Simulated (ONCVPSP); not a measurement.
## Plane-wave convergence, ONCV potential for Al

ONCVPSP 4.0.1 input, shortened (lines: element, Z, core and valence counts, functional; n l f; lmax; l rc ep ncon nbas qcut; lloc lpopt rc5 dvloc0; l nproj debl; icmod fcfact rcfact), PBE, scalar-relativistic:

```
  Al 13.00    3    2        4      upf
    1    0    2.00
    2    0    2.00
    2    1    6.00
    3    0    2.00
    3    1    1.00
    2
    0    2.20    0.00    4    9    2.50
    1    2.75    0.00    4    8    3.10
    2    2.85    0.35    3    7    3.50
    4    5    1.45    0.00
    0    1    0.40
    1    3    2.10
    2    1    4.00
    2    0.65    0.95
```

For each optimised wave give the share of its norm inside rc, the residual kinetic energy above qcut (Ha) and the cutoffs (Ha) for errors of 10, 1, 0.1 and 0.01 mHa per electron.

| wave | norm inside rc | residual KE | 10 mHa | 1 mHa | 0.1 mHa | 0.01 mHa |
| --- | --- | --- | --- | --- | --- | --- |
| 3s | 0.418 | 4.3e-03 | 2.2 | 9.8 | 44.8 | 52.5 |
| 3p | 0.376 | 1.1e-05 | 1.3 | 2.0 | 2.7 | 5.2 |
| p projector 2 | 0.286 | 5.4e-03 | 4.2 | 7.6 | 29.4 | 35.6 |
| p projector 3 | 0.151 | 2.0e-01 | 6.6 | 9.5 | 13.8 | 40.3 |
| d projector 1 | 0.241 | 8.0e-05 | 2.9 | 4.6 | 6.0 | 21.6 |

The occupied waves need 9.8 Ha and 45 Ha for 1 and 0.1 mHa.

The ONCVPSP run behind this took 2.7 s on one thread (processor not recorded).
